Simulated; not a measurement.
Isolated molecules relaxed with PBE0-D4/def2-TZVP; ΔE leaves out vibrations. CCSD(T)/CBS is the MP2 limit (def2-TZVPP, def2-QZVPP) plus CCSD(T) − MP2 in def2-TZVPP, frozen cores. This one scheme is used for every species. Functionals use def2-TZVPP. Each species was taken in one conformer, which may not be the lowest.

`C#CBN=C` + H–F → `C#CBF` + `C=N`  (ligand exchange at a B–N bond)

```tsv
level	ΔE (kcal/mol)	difference from CCSD(T)/CBS
B2PLYP	-8.1	-0.9
PBE	-4.4	2.8
BLYP	-7.1	0.1
r2SCANh	-6.6	0.6
LC-ωPBE	-7.4	-0.2
CCSD/def2-SVP	-11.0	-3.8
MP2/def2-TZVPP	-7.0	0.2
CCSD(T)/def2-TZVPP	-8.5	-1.3
MP2/def2-QZVPP	-6.2	1.0
MP2/CBS(def2)	-5.6	1.6
CCSD(T)/CBS	-7.2	0
```

Largest T1 diagnostic among the species: 0.016.

In def2-TZVPP, CCSD(T) changes the Hartree–Fock value by +6.4 kcal/mol (the triples alone add +0.9 kcal/mol) and MP2 changes it by +7.9 kcal/mol. From PBE to PBE0 (25 % exact exchange), in def2-TZVPP and without D4, ΔE moves by −1.4 kcal/mol. Leaving LDA and LC-ωPBE aside and taking each functional with its dispersion term where it has one, the values, not all of them listed here, spread over 5.4 kcal/mol, from ωB97X-V to PBE-D4. LDA lies +4.1 kcal/mol from PBE without D4.

CCSD(T)/CBS has its own doubt, a few kJ/mol and more with outer-core shells, so smaller differences from it don't rank the levels.

Wall-clock times of runs on species here (2 to 9 atoms): CCSD(T)/def2-SVP single point (4 runs), 0.15 to 8.5 s each; wB97X-V/def2-TZVPP single point (4 runs), 0.4 to 9.6 s each; PBE0-D4/def2-TZVP relaxation (4 runs), 0.76 to 66 s each; MP2/def2-QZVPP single point (2 runs), 6.5 to 42 s each. They ran on 2 threads of Intel Xeon at 2.7 GHz (where recorded). Some hosts were shared with other jobs. The program was a development build.
